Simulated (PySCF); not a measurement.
**Vibration and rotation of AtSe⁺**

UHF-CCSD(T) constants of AtSe⁺, ³Σ⁻ (triplet), unpaired electrons π ↑↑ (PySCF, scalar-relativistic core potentials, basis sets At cc-pVDZ-PP with ECP60, Se cc-pVDZ-PP with ECP10; masses 209.9871 and 79.9165 u):

```
ωe              : 256.7 cm⁻¹
ωexe            : 0.635 cm⁻¹
Be              : 0.04629 cm⁻¹
αe              : 0.000138 cm⁻¹
D (centrifugal) : 6.02e-09 cm⁻¹
```

**Question.** Give the vibrational terms G(v) and spacings up to v = 6.

**Answer.** G(v) = ωe(v+½) − ωexe(v+½)².

```tsv
v	G(v) (cm⁻¹)	G(v) − G(v−1)	Bv (cm⁻¹)
0	128.2		0.04622
1	383.6	255.4	0.04608
2	637.8	254.2	0.04594
3	890.7	252.9	0.04581
4	1142.3	251.6	0.04567
5	1392.6	250.4	0.04553
6	1641.7	249.1	0.04539
```

Correlated steps freeze 8 core orbitals. These are scalar-relativistic numbers at best; spin–orbit coupling would shift them, the dissociation energy most. The state was picked by a PBE0 search and need not be the measured ground state.
